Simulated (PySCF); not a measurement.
HS₂, charge -1, singlet, at a GFN2-xTB geometry (a state made from the parent by changing its charge) (in this run its highest filled SCF level lies above zero, so its values depend strongly on the basis, on diffuse functions most of all). Base run: B3LYP/cc-pVTZ run with PySCF.

The PySCF input:
```python
from pyscf import gto, scf, dft

mol = gto.M(
    atom='''
S     0.948766   -0.464055   -0.020366
S    -0.842986    0.498437    0.018662
H    -1.692474   -0.550123    0.027260
''',
    basis='cc-pvtz',
    charge=-1,
    spin=0,
    verbose=4,
)

mf = dft.RKS(mol)
mf.xc = 'b3lyp'
mf.kernel()
mf.analyze()
```

Each row names what was changed in the base input (with any setting that the change needs).

```
change                                    E (Eh)  HOMO (eV)  HOMO-LUMO gap (eV)  core-seconds (rough)
------------------------------------  ----------  ---------  ------------------  --------------------
base                                  -797.09214       0.96                4.34                     2
functional = r2scan                   -796.99904       1.63                3.36                     3
functional = wb97m_v                  -797.01093      -1.38                8.74                    30
functional = b97-1                    -796.97780       0.97                4.51                     4
functional = pw6b95                   -797.70104       0.70                4.96                     4
functional = b97m_v                   -796.84989       1.64                3.34                    20
functional = b3lyp5                   -796.96240       1.05                4.33                     3
functional = camb3lyp                 -797.07608      -0.54                7.07                     7
functional = hse06                    -796.81221       1.11                4.08                    20
functional = pbe0; dispersion = d3bj  -796.77936       0.71                4.87                     2
functional = pbe                      -796.71222       1.86                2.83                     3
functional = m06                      -797.01981       0.79                4.80                     4
functional = x3lyp                    -796.99582       0.93                4.45                     4
```

Total energies compare only within one method and basis.
